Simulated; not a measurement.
Species: the uranium ion U2+. Configuration: [Rn] 5f(up 2.5, down 1.5) (fractional occupations, a model configuration).

Method: non-relativistic Kohn-Sham, r2SCAN, spin-polarised, spherical densities, point nucleus; meta-GGA in the generalised Kohn-Sham scheme; relativity is left out, which matters for an element this heavy; computed with a radial shooting solver on a logarithmic mesh with Libxc functionals.

Energy parts (eV):
| part | energy |
|---|---|
| total | -698477.91 |
| kinetic | 698337.26 |
| electron-nucleus | -1656193.18 |
| Hartree | 271234.10 |
| exchange-correlation | -11856.10 |

Orbitals (lengths in bohr, moments of r in powers of bohr):
| orbital | occ. | eigenvalue (eV) | <r^4> |
|---|---|---|---|
| 1s down | 1 | -100559.3 | 3.282e-07 |
| 1s up | 1 | -100559.3 | 3.282e-07 |
| 2s up | 1 | -17473.56 | 0.00005137 |
| 2s down | 1 | -17473.56 | 0.00005137 |
| 2p down | 3 | -16898.33 | 0.00003186 |
| 2p up | 3 | -16898.33 | 0.00003186 |
| 3s up | 1 | -4416.133 | 0.001652 |
| 3s down | 1 | -4415.949 | 0.001652 |
| 3p up | 3 | -4135.626 | 0.001435 |
| 3p down | 3 | -4135.461 | 0.001435 |
| 3d up | 5 | -3612.390 | 0.0009178 |
| 3d down | 5 | -3612.277 | 0.0009177 |
| 4s up | 1 | -1124.377 | 0.03183 |
| 4s down | 1 | -1124.352 | 0.03183 |
| 4p up | 3 | -994.2063 | 0.03284 |
| 4p down | 3 | -994.1726 | 0.03284 |
| 4d up | 5 | -752.1173 | 0.03438 |
| 4d down | 5 | -752.0599 | 0.03437 |
| 4f up | 7 | -418.2442 | 0.03567 |
| 4f down | 7 | -418.1220 | 0.03564 |
| 5s up | 1 | -252.1930 | 0.5760 |
| 5s down | 1 | -251.5799 | 0.5741 |
| 5p up | 3 | -201.9194 | 0.7031 |
| 5p down | 3 | -201.2510 | 0.7008 |
| 5d up | 5 | -114.3693 | 1.189 |
| 5d down | 5 | -113.5947 | 1.186 |
| 6s up | 1 | -46.3772 | 15.45 |
| 6s down | 1 | -45.8522 | 15.79 |
| 6p up | 3 | -32.6288 | 25.18 |
| 6p down | 3 | -32.2223 | 25.76 |
| 5f up | 2.5 | -17.9770 | 10.39 |
| 5f down | 1.5 | -17.1910 | 10.96 |

The highest occupied level is 5f down at -17.191 eV. Virial ratio -V/T = 2.00020. Spin moment in Bohr magnetons: 1. The electron density at the nucleus is 5.62e+05 e/bohr^3. The spin density at the nucleus is 0.132 e/bohr^3 (1s 0.001, 2s -0.033, 3s -0.219, 4s 0.210, 5s -1.123, 6s 1.296).

Run time: the run behind this took 0.33 s of wall time on one thread (processor not recorded).
